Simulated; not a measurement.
All-electron atom: Db13+ in [Rn] 5f5 6f1 (not the ground configuration).

All-electron calculation, scalar-relativistic Kohn-Sham, BLYP, spin-unpolarised, spherical densities, point nucleus. Program: a radial shooting solver on a logarithmic mesh with Libxc functionals.

Energy parts (hartree):
total: -39462.4772
kinetic: 50180.1454
electron-nucleus: -102427.9801
Hartree: 13378.7857
exchange-correlation: -593.4282

Orbitals (lengths in bohr, moments of r in powers of bohr; r(max) is where P^2 peaks):
orbital  occ.  eigenvalue (hartree)    r(max)
1s          2             -5977.981  0.006166
2s          2             -1188.246   0.03864
2p          6             -929.2241   0.03477
3s          2             -320.0485    0.1108
3p          6             -250.3115    0.1176
3d         10             -202.8922   0.09690
4s          2             -95.29049    0.2456
4p          6             -72.67251    0.2701
4d         10             -54.59173    0.2725
4f         14             -36.95236    0.2311
5s          2             -30.46539    0.4931
5p          6             -22.95805    0.5562
5d         10             -16.39851    0.6105
5f          5             -10.15001    0.6773
6s          2             -11.62935    0.9563
6p          6              -9.21538     1.106
6f          1              -4.93342     1.609

The highest occupied level is 6f at -134.25 eV. The density falls to 0.001 e/bohr^3 at r = 2.78 bohr.

The calculation behind this took 0.22 s of wall time on one thread (processor not recorded).
